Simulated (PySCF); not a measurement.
Isomers of C4H11NO2Si2, mass 161.033 u with the commonest isotopes. Theory: PBE0/pcSseg-1 in PySCF (dipole) on a GFN2-xTB geometry, gas phase. One conformer each, none proved a minimum here; rigid rotors.

Task: Order these by radius of gyration √(Σ m r²/M), smallest first.
A. `[CH2:1]=[C:2]([CH:3]=[O:4])[Si@@H:5]([OH:6])[SiH2:7][NH:8][CH3:9]` with C1–C2–C3–O4 180°, C1–C2–Si5–O6 -158°, C2–Si5–O6–H -30°, C2–Si5–Si7–N8 162°, Si5–Si7–N8–C9 53°
B. `[CH3:1][CH:2]([CH3:3])[O:4][Si@@H:5]([C:6]#[N:7])[O:8][SiH3:9]` with C1–C2–O4–Si5 -80°, C2–O4–Si5–C6 61°
C. `[NH2:1][C:2](=[O:3])[Si@@H:4]1[CH2:5][C@H:6]([CH2:7][SiH3:8])[O:9]1` with H–N1–C2–O3 -5° and -171°, N1–C2–Si4–C5 75°, C5–C6–C7–Si8 71°
D. `[CH2:1]=[CH:2][O:3][SiH2:4][CH2:5][C:6](=[O:7])[NH:8][SiH3:9]` with C1–C2–O3–Si4 1°, C2–O3–Si4–C5 -179°, O3–Si4–C5–C6 180°, Si4–C5–C6–O7 1°, C5–C6–N8–Si9 180°
E. `[CH3:1][CH2:2][O:3][CH2:4][O:5][Si@@H:6]([SiH3:7])[C:8]#[N:9]` with C1–C2–O3–C4 -83°, C2–O3–C4–O5 -80°, O3–C4–O5–Si6 -25°, C4–O5–Si6–Si7 -20°
F. `[CH2:1]=[N:2][CH2:3][SiH2:4][Si@@H:5]([OH:6])[C:7]([CH3:8])=[O:9]` with C1–N2–C3–Si4 -109°, N2–C3–Si4–Si5 -55°, C3–Si4–Si5–O6 -130°, Si4–Si5–O6–H 131°, Si4–Si5–C7–C8 70°

Result: E (2.269 Å), F (2.362 Å), A (2.472 Å), B (2.521 Å), C (2.585 Å), D (2.876 Å).

Task: Order these by rotational constant C, largest first.
A. `[CH2:1]=[CH:2][O:3][SiH2:4][CH2:5][C:6](=[O:7])[NH:8][SiH3:9]` with C1–C2–O3–Si4 1°, C2–O3–Si4–C5 -179°, O3–Si4–C5–C6 180°, Si4–C5–C6–O7 1°, C5–C6–N8–Si9 180°
B. `[CH3:1][CH:2]([CH3:3])[O:4][Si@@H:5]([C:6]#[N:7])[O:8][SiH3:9]` with C1–C2–O4–Si5 -80°, C2–O4–Si5–C6 61°
C. `[CH2:1]=[C:2]([CH:3]=[O:4])[Si@@H:5]([OH:6])[SiH2:7][NH:8][CH3:9]` with C1–C2–C3–O4 180°, C1–C2–Si5–O6 -158°, C2–Si5–O6–H -30°, C2–Si5–Si7–N8 162°, Si5–Si7–N8–C9 53°
D. `[NH2:1][C:2](=[O:3])[Si@@H:4]1[CH2:5][C@H:6]([CH2:7][SiH3:8])[O:9]1` with H–N1–C2–O3 -5° and -171°, N1–C2–Si4–C5 75°, C5–C6–C7–Si8 71°
E. `[CH2:1]=[CH:2][Si@@H:3]([O:4][CH3:5])[SiH2:6][C:7]([NH2:8])=[O:9]` with C1–C2–Si3–O4 -21°, C2–Si3–O4–C5 -62°, C2–Si3–Si6–C7 53°, Si3–Si6–C7–N8 -169°, Si6–C7–N8–H 0° and -179°
F. `[CH2:1]=[N:2][CH2:3][SiH2:4][Si@@H:5]([OH:6])[C:7]([CH3:8])=[O:9]` with C1–N2–C3–Si4 -109°, N2–C3–Si4–Si5 -55°, C3–Si4–Si5–O6 -130°, Si4–Si5–O6–H 131°, Si4–Si5–C7–C8 70°
G. `[CH3:1][CH2:2][O:3][CH2:4][O:5][Si@@H:6]([SiH3:7])[C:8]#[N:9]` with C1–C2–O3–C4 -83°, C2–O3–C4–O5 -80°, O3–C4–O5–Si6 -25°, C4–O5–Si6–Si7 -20°
H. `[CH3:1][O:2][Si@@H:3]([CH2:4][C:5]#[N:6])[O:7][SiH2:8][CH3:9]` with C1–O2–Si3–C4 -174°, O2–Si3–C4–C5 172°, O2–Si3–O7–Si8 -158°, Si3–O7–Si8–C9 -33°

Result: G (732.1 MHz), F (599.5 MHz), H (577.6 MHz), E (545.0 MHz), C (528.6 MHz), B (514.1 MHz), D (502.2 MHz), A (381.5 MHz).

Task: Order these by out-of-plane moment Σ m c² = (Ia + Ib − Ic)/2, smallest first.
A. `[NH2:1][C:2](=[O:3])[Si@@H:4]1[CH2:5][C@H:6]([CH2:7][SiH3:8])[O:9]1` with H–N1–C2–O3 -5° and -171°, N1–C2–Si4–C5 75°, C5–C6–C7–Si8 71°
B. `[CH3:1][O:2][Si@@H:3]([CH2:4][C:5]#[N:6])[O:7][SiH2:8][CH3:9]` with C1–O2–Si3–C4 -174°, O2–Si3–C4–C5 172°, O2–Si3–O7–Si8 -158°, Si3–O7–Si8–C9 -33°
C. `[CH2:1]=[CH:2][O:3][SiH2:4][CH2:5][C:6](=[O:7])[NH:8][SiH3:9]` with C1–C2–O3–Si4 1°, C2–O3–Si4–C5 -179°, O3–Si4–C5–C6 180°, Si4–C5–C6–O7 1°, C5–C6–N8–Si9 180°
D. `[CH3:1][CH2:2][O:3][CH2:4][O:5][Si@@H:6]([SiH3:7])[C:8]#[N:9]` with C1–C2–O3–C4 -83°, C2–O3–C4–O5 -80°, O3–C4–O5–Si6 -25°, C4–O5–Si6–Si7 -20°
E. `[CH2:1]=[C:2]([CH:3]=[O:4])[Si@@H:5]([OH:6])[SiH2:7][NH:8][CH3:9]` with C1–C2–C3–O4 180°, C1–C2–Si5–O6 -158°, C2–Si5–O6–H -30°, C2–Si5–Si7–N8 162°, Si5–Si7–N8–C9 53°
F. `[CH2:1]=[CH:2][Si@@H:3]([O:4][CH3:5])[SiH2:6][C:7]([NH2:8])=[O:9]` with C1–C2–Si3–O4 -21°, C2–Si3–O4–C5 -62°, C2–Si3–Si6–C7 53°, Si3–Si6–C7–N8 -169°, Si6–C7–N8–H 0° and -179°
G. `[CH3:1][CH:2]([CH3:3])[O:4][Si@@H:5]([C:6]#[N:7])[O:8][SiH3:9]` with C1–C2–O4–Si5 -80°, C2–O4–Si5–C6 61°
H. `[CH2:1]=[N:2][CH2:3][SiH2:4][Si@@H:5]([OH:6])[C:7]([CH3:8])=[O:9]` with C1–N2–C3–Si4 -109°, N2–C3–Si4–Si5 -55°, C3–Si4–Si5–O6 -130°, Si4–Si5–O6–H 131°, Si4–Si5–C7–C8 70°

Result: C (7.62 u·Å²), E (28.27 u·Å²), B (33.24 u·Å²), G (40.10 u·Å²), H (55.70 u·Å²), F (57.33 u·Å²), A (69.92 u·Å²), D (139.06 u·Å²).

```
                         SMILES  point group  Ia (u·Å²)  Ib (u·Å²)  Ic (u·Å²)      κ  μa (D)  μb (D)  μc (D)
      CC(C)O[Si@@H](C#N)O[SiH3]           C1     324.77     738.52     983.11  -0.67    0.74    2.88    1.03
        C=CO[SiH2]CC(=O)N[SiH3]      near Cs      91.19    1248.66    1324.61  -0.99    1.14    2.83    0.05
     C=NC[SiH2][Si@@H](O)C(C)=O           C1     336.05     618.35     843.01  -0.52    3.24    0.41    0.72
NC(=O)[Si@@H]1C[C@H](C[SiH3])O1           C1     186.12     960.14    1006.41  -0.98    2.64    1.41    0.68
     C=C(C=O)[Si@@H](O)[SiH2]NC           C1     227.75     784.95     956.16  -0.86    0.22    2.76    0.31
     C=C[Si@@H](OC)[SiH2]C(N)=O           C1     259.09     782.90     927.34  -0.86    0.05    1.04    2.01
        CCOCO[Si@@H]([SiH3])C#N           C1     391.78     576.63     690.29  -0.48    1.65    2.75    0.74
        CO[Si@@H](CC#N)O[SiH2]C           C1     359.51     581.89     874.92  -0.30    3.18    1.64    0.10
```

Time and hardware: 8 timed runs behind this (PBE0/pcSseg-1 NMR shielding; inputs of 20 atoms) needed 54 s to 3.1 min of wall time each (median 96 s), on one thread of various AMD EPYC, Arm Neoverse and Intel Xeon processors. The hosts were shared with other jobs, which can slow a run.
